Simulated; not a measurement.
Start from `BC(C)[SiH2]S` and change one atom or group to get `B[CH](C)[GeH3]`.

PBE0-D4/def2-TZVP geometries, multiplicity 1. Each molecule was computed in one conformer, which needn't be the lowest.

Scalar relativity is left out up to krypton.

```tsv
property	`BC(C)[SiH2]S`
HOMO energy (B3LYP/def2-TZVPP) / eV	-7.23
HOMO energy (ωB97M-V/def2-TZVPP) / eV	-9.64
LUMO energy (B3LYP/def2-TZVPP) / eV	-1.41
size of the dipole moment (PBE/def2-TZVPP) / D	1.88
LUMO energy (ωB97M-V/def2-TZVPP) / eV	0.67
HOMO–LUMO gap (PBE/def2-TZVPP) / eV	4.12
```

(1) What does the change do to each property? (An estimate is asked.)

## Answers

(1) The calculation gave: 
```tsv
property	`B[CH](C)[GeH3]`	shift
HOMO energy (B3LYP/def2-TZVPP) / eV	-7.84	-0.61
HOMO energy (ωB97M-V/def2-TZVPP) / eV	-10.21	-0.57
LUMO energy (B3LYP/def2-TZVPP) / eV	-1.13	0.28
size of the dipole moment (PBE/def2-TZVPP) / D	1.30	-0.58
LUMO energy (ωB97M-V/def2-TZVPP) / eV	0.93	0.26
HOMO–LUMO gap (PBE/def2-TZVPP) / eV	5.03	0.91
```

With PBE0 the HOMO falls by 0.58 eV and the LUMO rises by 0.30 eV, so the gap widens by about 0.88 eV. PBE moves the HOMO by -0.60 eV and ωB97M-V by -0.57 eV. Dipoles are sizes alone; their direction can turn.

B3LYP here is the variant with VWN-RPA as its local correlation; programs differ in this.

Positive LUMOs are unbound, so they and the gaps depend on the basis.

Wall times of runs on species here (13 to 14 atoms): PBE0-D4/def2-TZVPP single point (2 runs), 2.8 to 3.6 s each; B97M-V/def2-TZVPP single point, 6.5 s; wB97M-V/def2-TZVPP single point (2 runs), 8.5 to 15 s each; PBE0-D4/def2-TZVP relaxation (2 runs), 38 to 43 s each; PBE0-D4/def2-TZVP vibrational analysis, 2.7 min. They ran on 4 threads of Arm Neoverse V1 (where recorded). Some hosts were shared, and the program was a development build.
